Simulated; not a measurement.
A nudged elastic band was laid between two geometries of CH4BFO (8 atoms, charge 0, multiplicity 1).

Theory: RKS PBE0/cc-pVDZ.

```yaml
movable_images: 7
climbing_image: yes
spring: 5.0 eV/Å²
optimiser: quadratic models (default)
start_path: through a guess of the saddle point
force_threshold: 0.03 eV/Å
iteration_limit: 60
end_points: relaxed
```

Initial state:

```xyz
8
Properties=species:S:1:pos:R:3
C -0.197 1.049 -0.059
O 0.130 -0.158 -0.717
B 0.277 -1.302 -0.030
F 0.586 -2.398 -0.728
H -0.307 0.908 1.028
H -1.140 1.438 -0.470
H 0.598 1.786 -0.248
H 0.145 -1.379 1.168
```

Final state:

```xyz
8
Properties=species:S:1:pos:R:3
C 0.250 0.566 0.012
O -0.895 1.191 -0.531
B 0.224 -0.996 0.052
F 1.321 -1.652 0.440
H 0.482 0.932 1.040
H -1.664 0.681 -0.251
H 1.122 0.886 -0.588
H -0.749 -1.665 -0.229
```

**Question.** What changes between the two ends?

**Answer.** Bonds broken: C1–H6, O2–B3. Bonds formed: C1–B3, O2–H6.

**Question.** Give the energies along the band, and the barrier.

**Answer.** It converged. The highest image is number 3 of 0 to 8, 3.76 eV above the first end and 2.14 eV above the last; the last end lies 1.62 eV above the first. The profile has 2 maxima (images 3, 5) with wells between them (image 4): this band takes more than one step, which may be the mechanism or a detour left from its start path. Neighbouring images differ by up to 3.0 eV, so the band resolves the path poorly. A vibrational analysis at the climbing image gives one clearly imaginary mode, 1488i cm⁻¹: a first-order saddle point. The orbitals stay closed-shell, which can raise the energy where a bond breaks towards radicals; this wasn't checked here.

| image | path coordinate (Å) | energy (eV) | C1–H6 (Å) | O2–B3 (Å) | C1–B3 (Å) |
| --- | --- | --- | --- | --- | --- |
| 0 | 0.00 | 0.00 | 1.10 | 1.34 | 2.40 |
| 1 | 0.94 | 0.30 | 1.10 | 1.35 | 2.39 |
| 2 | 1.88 | 0.71 | 1.08 | 1.35 | 2.20 |
| 3 | 2.82 | 3.76 | 1.25 | 1.46 | 1.65 |
| 4 | 3.83 | 1.76 | 1.97 | 1.88 | 1.55 |
| 5 | 4.84 | 1.80 | 1.96 | 2.33 | 1.58 |
| 6 | 5.86 | 1.78 | 1.97 | 2.23 | 1.57 |
| 7 | 6.87 | 1.70 | 1.95 | 2.44 | 1.57 |
| 8 | 7.89 | 1.62 | 1.94 | 2.52 | 1.56 |

**Question.** What is the geometry of the highest image?

**Answer.** 
```xyz
8
Properties=species:S:1:pos:R:3
C 0.099 0.732 0.185
O -0.997 -0.216 -0.518
B 0.148 -0.913 0.071
F 1.058 -1.427 -0.814
H -0.248 1.206 1.099
H -0.759 0.976 -0.686
H 0.887 1.087 -0.486
H -0.096 -1.503 1.093
```

Run time: 14 min on 1 thread of Arm Neoverse N1, on a shared host, peak memory 0.15 GiB.
